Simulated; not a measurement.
Db6+, 99 electrons, occupied as [Rn] 5f13. All-electron calculation, scalar-relativistic Kohn-Sham, LB94 model potential, spin-polarised, spherical densities, finite nucleus; open shells are filled with parallel spins first (spin-orbit coupling, left out, can overturn this in heavy ions); Fermi nuclear charge, rms radius 5.96 fm (estimated from 0.836 A^(1/3) + 0.57 fm). Program: a radial shooting solver on a logarithmic mesh with Libxc functionals.

Normalised radial functions P(r) = r R(r), r in bohr:

```
   r/bohr * 6s down, o 6p down, + 5f up (the largest magnitude, 1.18, reaches the edge; | marks zero, & curves that meet)
0.0007456                             & *
0.0008611                             & *
 0.001002                             &  *
 0.001158                             &  *
 0.001348                             &  *
 0.001556                             &  *
 0.001812                             &  *
 0.002109                             &   *
 0.002436                             &   *
 0.002836                             &   *
 0.003275                             +o  *
 0.003813                             +o  *
 0.004404                             +o  *
 0.005126                             +o  *
  0.00592                             +o *
 0.006892                             + o*
 0.008024                             + &
 0.009267                             + &
  0.01079                             +* o
  0.01246                             &  o
   0.0145                           * +   o
  0.01675                          *  +   o
   0.0195                         *   +    o
  0.02252                        *    +    o
  0.02622                       *     +    o
  0.03052                       *     +   o
  0.03525                        *    |+  o
  0.04103                          *  |+o
  0.04739                            *|&
  0.05517                           o | &
  0.06371                         o   |  + *
  0.07417                        o    |   +  *
  0.08566                       o     |     + *
  0.09972                       o     |      *+
   0.1161                         o   |   *     +
   0.1341                            &|           +
   0.1561                       *     |  o          +
   0.1803                   *         |      o       +
   0.2099                  *          |        o    +
   0.2424                      *      |       o   +
   0.2821                             *    o +
   0.3258                            o|+     *
   0.3793                     o +     |             *
   0.4416               + o           |              *
     0.51         +      o            |         *
   0.5937    +                o       |*
   0.6857  +               *          o
   0.7982   +    *                    |        o
   0.9219   * +                       |                o
    1.073  *      +                   |                      o
    1.239      *      +               |                       o
    1.443            *     +          |                     o
     1.68                  *   +      |                o
     1.94                       *+    |           o
    2.258                          *+ |      o
    2.608                            &|   o
    3.036                             & o
    3.507                             &o
    4.082                             &
    4.715                             &
    5.489                             &
```

6s down: eigenvalue -166.72 eV, 5 radial nodes at r = 0.0118, 0.0505, 0.131, 0.285, 0.598 bohr, <r> = 1.08 bohr, 90 % of the charge inside 1.53 bohr. 6p down: eigenvalue -116.23 eV, 4 radial nodes at r = 0.0496, 0.140, 0.317, 0.691 bohr, <r> = 1.33 bohr, 90 % of the charge inside 1.89 bohr. 5f up: eigenvalue -107.81 eV, 1 radial node at r = 0.336 bohr, <r> = 0.865 bohr, 90 % of the charge inside 1.33 bohr.

Time and hardware: the calculation behind this needed 0.47 s on one thread (processor not recorded).
